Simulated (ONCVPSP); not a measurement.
# aluminium: ONCV pseudisation with LDA (Perdew-Zunger), scalar-relativistic reference atom.

Input for ONCVPSP 4.0.1:

```
# ATOM AND REFERENCE CONFIGURATION
# atsym  z   nc   nv     iexc    psfile
  Al 13.00    3    1        3      upf
#
#   n    l    f
    1    0    2.00
    2    0    2.00
    2    1    6.00
    3    0    1.50
#
# PSEUDOPOTENTIAL AND OPTIMIZATION
# lmax
    2
#
#   l,   rc,      ep,       ncon, nbas, qcut
    0    1.75    0.00    4    9    4.30
    1    1.55    0.09    3    8    4.70
    2    1.65    0.32    4    8    6.90
#
# LOCAL POTENTIAL
# lloc, lpopt,  rc(5),   dvloc0
    4    5    1.30   -1.00
#
# VANDERBILT-KLEINMAN-BYLANDER PROJECTORs
# l, nproj, debl
    0    2    2.30
    1    2    1.50
    2    3    0.60
#
# MODEL CORE CHARGE
# icmod, fcfact, rcfact
    1    0.40    0.00
#
# LOG DERIVATIVE ANALYSIS
# epsh1, epsh2, depsh
   -2.00    5.00    0.02
#
# OUTPUT GRID
# rlmax, drl
    6.00    0.01
#
# TEST CONFIGURATIONS
# ncnf
    4
# nvcnf
#   n    l    f
    2
    3    0    2.00
    3    1    1.00
#
    1
    3    0    2.00
#
    1
    3    0    1.00
#
    2
    3    0    1.00
    3    1    1.00
#
```

Command:

```bash
oncvpsp.x < Al.dat > Al.out
```

Output (shortened: citation, most of the input echo, consistency checks and plot data are left out):

```
ONCVPSP  (Optimized Norm-Conservinng Vanderbilt PSeudopotential)
scalar-relativistic version 4.0.1

#   n    l    f        energy (Ha)
    1    0    2.00    -5.5819289E+01
    2    0    2.00    -4.4756511E+00
    2    1    6.00    -3.0874914E+00
    3    0    1.50    -7.1115215E-01

Reference configufation results
  iterations    26
  all-electron total energy (Ha)   -2.41234382D+02

Begin loop to  construct optimized pseudo wave functions
and semi-local pseudopoentials for all angular momenta

   Wellstate for l =  0  n =  5
     eigenvalue =   1.5888
     asymptotic potential =   2.0888
     half-point radius =  3.6854

Calculating optimized projector #   1

 for l=   0

    Fraction of norm inside rc  0.276310
    Optimizing pswf for qcut=   4.31 a_B^-1,  ecut=   9.27 Ha
    Residual kinetic energy error=  2.74D-05 Ha

    Energy error per electron        Cutoff
         Ha          eV             Ha
         0.01000     0.27211        4.28
         0.00100     0.02721        6.49
         0.00010     0.00272        8.39
         0.00001     0.00027       14.29

Calculating optimized projector #   2

 for l=   0

    Fraction of norm inside rc  0.097750
    Optimizing pswf for qcut=   4.31 a_B^-1,  ecut=   9.27 Ha
    Residual kinetic energy error=  1.12D-03 Ha

    Energy error per electron        Cutoff
         Ha          eV             Ha
         0.01000     0.27211        6.32
         0.00100     0.02721       12.41
         0.00010     0.00272       92.37
         0.00001     0.00027      107.30

WARNING wellstate: moderately localized bound state found for n= 3 l=  1
WARNING scattering state with energy  0.05000000
WARNING will be used for the first projector

   Wellstate for l =  1  n =  4
     eigenvalue =   0.0500
     asymptotic potential =   0.5500
     half-point radius =  5.8265

   Wellstate for l =  1  n =  5
     eigenvalue =   1.5500
     asymptotic potential =   2.0500
     half-point radius =  3.9320

Calculating optimized projector #   1

 for l=   1

    Fraction of norm inside rc  0.077725
    Optimizing pswf for qcut=   4.69 a_B^-1,  ecut=  11.01 Ha
    Residual kinetic energy error=  9.17D-05 Ha

    Energy error per electron        Cutoff
         Ha          eV             Ha
         0.01000     0.27211        2.06
         0.00100     0.02721        3.04
         0.00010     0.00272        9.54
         0.00001     0.00027       96.38

Calculating optimized projector #   2

 for l=   1

    Fraction of norm inside rc  0.098006
    Optimizing pswf for qcut=   4.69 a_B^-1,  ecut=  11.01 Ha
    Residual kinetic energy error=  8.24D-03 Ha

    Energy error per electron        Cutoff
         Ha          eV             Ha
         0.01000     0.27211        6.12
         0.00100     0.02721      100.02
         0.00010     0.00272      156.58

   Wellstate for l =  2  n =  4
     eigenvalue =   0.3200
     asymptotic potential =   0.8200
     half-point radius =  5.4400

   Wellstate for l =  2  n =  4
     eigenvalue =   0.9200
     asymptotic potential =   1.4200
     half-point radius =  3.4532

   Wellstate for l =  2  n =  5
     eigenvalue =   1.5200
     asymptotic potential =   2.0200
     half-point radius =  4.2831

Calculating optimized projector #   1

 for l=   2

    Fraction of norm inside rc  0.122054
    Optimizing pswf for qcut=   6.89 a_B^-1,  ecut=  23.76 Ha
    Residual kinetic energy error=  1.65D-05 Ha

    Energy error per electron        Cutoff
         Ha          eV             Ha
         0.01000     0.27211        9.06
         0.00100     0.02721       15.37
         0.00010     0.00272       20.14
         0.00001     0.00027       28.50

Calculating optimized projector #   2

 for l=   2

    Fraction of norm inside rc  0.208648
    Optimizing pswf for qcut=   6.89 a_B^-1,  ecut=  23.76 Ha
    Residual kinetic energy error=  6.74D-05 Ha

    Energy error per electron        Cutoff
         Ha          eV             Ha
         0.01000     0.27211       12.71
         0.00100     0.02721       18.38
         0.00010     0.00272       23.03
         0.00001     0.00027       36.23

Calculating optimized projector #   3

 for l=   2

    Fraction of norm inside rc  0.137486
    Optimizing pswf for qcut=   6.89 a_B^-1,  ecut=  23.76 Ha
    Residual kinetic energy error=  1.29D-04 Ha

    Energy error per electron        Cutoff
         Ha          eV             Ha
         0.01000     0.27211       13.46
         0.00100     0.02721       19.42
         0.00010     0.00272       24.21
         0.00001     0.00027       37.26

Construct Vanderbilt / Kleinmman-Bylander projectors

B matrix Hermiticity error, ll=   0
   1   2   -8.4828E-05

  Orthonormal projector coefficients  6.3894E+00  9.8093E-01

B matrix Hermiticity error, ll=   1
   1   2    3.4972E-05

  Orthonormal projector coefficients  2.2066E+01  2.1306E+00

B matrix Hermiticity error, ll=   2
   1   2   -1.3067E-05
   1   3    2.3887E-05
   2   3    1.8164E-05

  Orthonormal projector coefficients -2.2641E+02 -2.0630E+00 -5.7443E-01

Model core correction analysis
  based on d2Exc/dn_idn_j

d2excae - all-electron derivatives

   -1.260666D-02

d2excps - pseudofunction derivatives with no core correction

   -2.340767D-02

rms 2nd derivative error    1.080101E-02

Polynomial model core charge

d2excps - pseudofunction derivatives with core correction

   -1.356274D-02

rms 2nd derivative error    9.560840E-04

Pseudoatom total energy   -1.442690

Diagnostic tests using Vanderbilt-Kleinman-Bylander pseudopotentials
  1 or more projectors used as specified by nproj input data

   l    rcore       rmatch      e in        delta e   norm test  slope test

   0   1.7506772   1.8038316  -0.7111522  -0.0000010   1.0000192   1.0000034
   0   1.7506772   1.8038316   1.5888478   0.0000006   1.0002185   1.0002185

   1   1.5532683   1.6004289   0.0500000  -0.0003427   0.9995200   0.9995200
   1   1.5532683   1.6004289   1.5500000   0.0011558   0.9998356   0.9998356

   2   1.6589155   1.7092837   0.3200000   0.0000131   1.0000589   1.0000589
   2   1.6589155   1.7092837   0.9200000   0.0000140   1.0000801   1.0000801
   2   1.6589155   1.7092837   1.5200000   0.0000099   1.0001090   1.0001090

 Testing for bound ghosts
   n   l    E NL Schr. Eq   E Basis Diag.   E Cutoff

   1   0       -0.711153       -0.704029    113.05

   2   1       -0.485034       -0.437718    124.49

       2                     -157.666180    160.48  WARNING - GHOST(-)
       2                       -0.128947    160.48  WARNING - GHOST(-)

 Testing for highly-localized positive-energy ghosts
       l    <radius>/rc     E Basis Diag.   E Cutoff

       0        0.650314        3.125184    113.05  WARNING - GHOST(+)

Test configuration 0

   n   l     f        eae           eps        diff
   1   0  2.0000  -55.81928874
   2   0  2.0000   -4.47565109
   2   1  6.0000   -3.08749140
   3   0  1.5000   -0.71115215   -0.71115311   -9.60D-07

    Total energies and differences
      AE_ref= -2.41234382D+02  AE_tst= -2.41234382D+02  dif=  0.00D+00
      PS_ref= -1.44268969D+00  PS_tst= -1.44268969D+00  dif= -2.22D-16
      PSP excitation error=  2.22D-16

Test configuration 1

   n   l     f        eae           eps        diff
   1   0  2.0000  -55.28208704
   2   0  2.0000   -3.95038460
   2   1  6.0000   -2.56184968
   3   0  2.0000   -0.28795680   -0.28790820    4.86D-05
   3   1  1.0000   -0.10248945   -0.10298559   -4.96D-04

    Total energies and differences
      AE_ref= -2.41234382D+02  AE_tst= -2.41763826D+02  dif= -5.29D-01
      PS_ref= -1.44268969D+00  PS_tst= -1.97287267D+00  dif= -5.30D-01
      PSP excitation error=  7.39D-04

Test configuration 2

   n   l     f        eae           eps        diff
   1   0  2.0000  -55.59533003
   2   0  2.0000   -4.25788200
   2   1  6.0000   -2.86975012
   3   0  2.0000   -0.54842895   -0.54853739   -1.08D-04

    Total energies and differences
      AE_ref= -2.41234382D+02  AE_tst= -2.41548964D+02  dif= -3.15D-01
      PS_ref= -1.44268969D+00  PS_tst= -1.75730984D+00  dif= -3.15D-01
      PSP excitation error=  3.83D-05

Test configuration 3

   n   l     f        eae           eps        diff
   1   0  2.0000  -56.06073580
   2   0  2.0000   -4.70923480
   2   1  6.0000   -3.32102911
   3   0  1.0000   -0.87962415   -0.87950033    1.24D-04

    Total energies and differences
      AE_ref= -2.41234382D+02  AE_tst= -2.40836863D+02  dif=  3.98D-01
      PS_ref= -1.44268969D+00  PS_tst= -1.04519203D+00  dif=  3.97D-01
      PSP excitation error=  2.14D-05

Test configuration 4

   n   l     f        eae           eps        diff
   1   0  2.0000  -55.65880021
   2   0  2.0000   -4.32028844
   2   1  6.0000   -2.93149412
   3   0  1.0000   -0.57783019   -0.57799707   -1.67D-04
   3   1  1.0000   -0.36193889   -0.36265742   -7.19D-04

    Total energies and differences
      AE_ref= -2.41234382D+02  AE_tst= -2.41335105D+02  dif= -1.01D-01
      PS_ref= -1.44268969D+00  PS_tst= -1.54406429D+00  dif= -1.01D-01
      PSP excitation error=  6.52D-04
```

Note: ghosts flagged at negative energy: d at -4290.3 eV (a further GHOST(-) flag falls on a real empty level of the atom); GHOST(+) flagged for s at 85.0 eV. A true bound ghost makes a file unfit for plane-wave use.

The run took about 4.2 s on one core of a shared server CPU.
